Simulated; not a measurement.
Ideal-gas functions of ClH$_{4}$N$_{2}$STa (`[NH2][Ta]([NH2])(=[S])[Cl]`) at 500 K and 1 bar, from a frequency run at PBE0-D4/def2-TZVP.

Molar mass 280.51 g/mol, point group Cs (symmetry number 1), electronic degeneracy 1, moments of inertia 227.597, 331.061, 376.684 u Å². Harmonic wavenumbers (cm⁻¹, unscaled): 120, 138, 171, 172, 196, 210, 361, 396, 487, 514, 530, 567, 618, 685, 699, 1540, 1545, 3566, 3570, 3666, 3666.

Use S(trans) = R[1.5 ln M + 2.5 ln T − 1.1517]; rotational temperatures θ = 24.2544 K / I; S(rot) = R[ln(√π/σ · √(T³/θAθBθC)) + 1.5]; for each mode x = 1.438777 ν̃/T, S = R[x/(eˣ − 1) − ln(1 − e⁻ˣ)] and H = RT x/(eˣ − 1); 1 cm⁻¹ = 0.0119627 kJ/mol; R = 8.31446 J/(mol·K).

Q: By hand: the entropy, in J/(mol·K).

A: Translation 189.9. Rotation: θ = 0.1066, 0.0733, 0.0644 K, giving 126.3. Vibration, mode by mode: 17.20, 16.05, 14.29, 14.25, 13.19, 12.63, 8.36, 7.66, 6.16, 5.78, 5.57, 5.11, 4.54, 3.90, 3.78, 0.54, 0.54, 0.00, 0.00, 0.00, 0.00, in all 139.5. Electronic 0.0. Sum 455.7 J/(mol·K).

Q: By hand: H − E and G − E in kJ/mol, counted from the electronic energy.

A: Zero-point energy ½ × 23417 × 0.0119627 = 140.1; thermal vibration 35.7; translation, rotation and pV give 4 RT = 16.6. H − E = 192.4 kJ/mol, and G − E = 192.4 − 500 × 455.7/1000 = -35.4 kJ/mol.

Vibration gives 31 % of the entropy, 33.2 J/(mol·K) of it from the modes under 150 cm⁻¹: soft modes count most, and the harmonic formula is weakest for them. The sum counts one conformer and one mirror image; others add a mixing term.

Wall-clock times of runs on this molecule (9 atoms): PBE0-D4/def2-TZVP relaxation, 19 s; PBE0-D4/def2-TZVP vibrational analysis, 83 s. They ran on 4 threads (processor not recorded). The program was a development build.
